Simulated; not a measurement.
Values are calculated unless marked as measured or tabulated.
Question: The table gives one normalised radial function P(r) = r R(r) of Cf6+ in [Rn] 5f6 (r in bohr). Code: a radial shooting solver on a logarithmic mesh with Libxc functionals. Model: scalar-relativistic Kohn-Sham, SCAN, spin-unpolarised, spherical densities, finite nucleus; meta-GGA in the generalised Kohn-Sham scheme; Fermi nuclear charge, rms radius 5.84 fm (estimated from 0.836 A^(1/3) + 0.57 fm).

r,P
0.0005925,0.0000
0.0009127,0.0000
0.001406,0.0001
0.002165,0.0003
0.003362,0.0009
0.005179,0.0028
0.007978,0.0086
0.01229,0.0251
0.01893,0.0688
0.02916,0.1695
0.04491,0.3499
0.06973,0.5344
0.1074,0.4072
0.1654,-0.2694
0.2548,-0.7689
0.3925,0.0627
0.6046,1.2521
0.9314,1.0506
1.446,0.2894
2.228,0.0252
3.431,0.0004

Which n and l does it have? It may be an empty orbital.

Answer: n = 5, l = 2: the number of nodes gives n - l - 1 = 2, the rise at small r (about r^(l+1), flatter next to the nucleus through relativity) gives l, and the extent must fit the shell. The curve is that of 5d. 5d: eigenvalue -213.82 eV, 2 radial nodes at r = 0.143, 0.385 bohr, <r> = 0.762 bohr, 90 % of the charge inside 1.10 bohr.

Timing: the run behind this took 0.2 s of wall time on one thread (processor not recorded).
